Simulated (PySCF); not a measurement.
Bond dissociation energies of 1,1,1,3-tetrafluoropropane

Molecule: `FCCC(F)(F)F` (C3H4F4). Coordinates in Å; atoms count from 1 in this order:
```
F     1.2041   -2.0679   -0.4399
C     1.0479   -0.7346   -0.1757
C    -0.4302   -0.4171   -0.0767
C    -0.7029    1.0335    0.2150
F    -0.1327    1.4186    1.3647
F    -2.0108    1.2703    0.3165
F    -0.2216    1.8298   -0.7486
H     1.5177   -0.1490   -0.9833
H     1.5605   -0.4938    0.7701
H    -0.9348   -0.6740   -1.0196
H    -0.8902   -1.0127    0.7252
```

Energies: M06-2X/def2-TZVP (PySCF, density fitting, integration grid level 3) on PBE0-D3(BJ)/def2-SVP structures. Thermal corrections: GFN2-xTB frequencies, unscaled, ideal gas at 298.15 K and 1 bar, quasi-RRHO entropy. These were taken at the GFN2-xTB minima.

```tsv
bond	r / Å	radicals	BDE(298 K) / kcal/mol	BDFE / kcal/mol	D₀ / kcal/mol	Dₑ / kcal/mol
C2–C3	1.515	[CH2]F + [CH2]C(F)(F)F	93.4	79.0	91.8	99.3
C2–H	1.103	F[CH]CC(F)(F)F + H•	98.2	89.5	96.6	105.3
C3–C4	1.505	[CH2]CF + F[C](F)F	100.3	86.4	99.1	104.7
C3–H	1.100	FC[CH]C(F)(F)F + H•	102.1	93.0	100.4	109.9
F1–C2	1.368	F• + [CH2]CC(F)(F)F	112.3	101.4	111.0	115.5
C4–F5	1.340	FCC[C](F)F + F•	127.6	116.6	126.5	129.4
```

Homolysis to relaxed radicals in the gas phase; the table need not hold every single bond outside rings.

Weakest of these: C2–C3 (93.4 kcal/mol); strongest: C4–F5 (127.6 kcal/mol).

Note: the order of C2–H and C3–C4, of C3–C4 and C3–H is undecided: the gaps lie inside the method's error (some 10 kJ/mol, one structure a species).

Cost: the PySCF run behind this (11 atoms in its input) took 9.2 min on one thread of Arm Neoverse V1, with a peak memory of 0.88 GiB. The host was shared, so the time is rough.
